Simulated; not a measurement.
`BNC` + `CC(=S)C(C)F` → `CBNC` + `CC(=S)CF`  (formal exchange of groups at a B–H bond)

Isolated molecules relaxed with PBE0-D4/def2-TZVP; ΔE leaves out vibrations. CCSD(T)/CBS adds triple-zeta CCSD(T) − MP2 to the extrapolated MP2 energy (def2 sets, frozen cores). Functionals use def2-TZVPP. B3LYP here is the variant with VWN-RPA as its local correlation; programs differ in this. One conformer a species, not always the lowest.

| level | ΔE (kJ/mol) | difference from CCSD(T)/CBS |
| --- | --- | --- |
| ωB97X-V | -22.7 | -0.4 |
| r2SCAN | -28.2 | -5.9 |
| PBE0 | -30.1 | -7.8 |
| B3LYP | -29.9 | -7.6 |
| HF/def2-TZVPP | -26.3 | -4.0 |
| SCS-MP2/def2-TZVPP | -20.2 | 2.1 |
| HF/def2-QZVPP | -26.5 | -4.2 |
| MP2/def2-QZVPP | -21.2 | 1.1 |
| MP2/CBS(def2) | -21.4 | 0.9 |
| CCSD/CBS(def2) | -23.7 | -1.4 |
| CCSD(T)/CBS | -22.3 | 0 |

Largest T1 diagnostic among the species: 0.015.

The D4 term adds +4.6 kJ/mol with B3LYP and +2.6 kJ/mol with PBE0; it sums over pairs of atoms, weighted by their polarisabilities, and B3LYP, whose exchange is more repulsive, gets the larger term. In def2-TZVPP, CCSD(T) changes the Hartree–Fock value by +4.6 kJ/mol (the triples alone add +1.4 kJ/mol) and MP2 changes it by +5.5 kJ/mol.

CCSD(T)/CBS has its own doubt, a few kJ/mol and more with outer-core shells, so smaller differences from it don't rank the levels.

Wall-clock times of runs on species here (9 to 13 atoms): PBE0-D4/def2-TZVPP single point (4 runs), 0.85 to 3.4 s each on 2 to 4 threads, plus one NVIDIA H100 GPU for one of the runs; PBE0-D4/def2-TZVP vibrational analysis (3 runs), 28 s to 3.1 min each on 2 to 4 threads. They ran on AMD EPYC 7R13 or Arm Neoverse V2 (where recorded). Some hosts and some GPUs were shared with other jobs. The program was a development build.
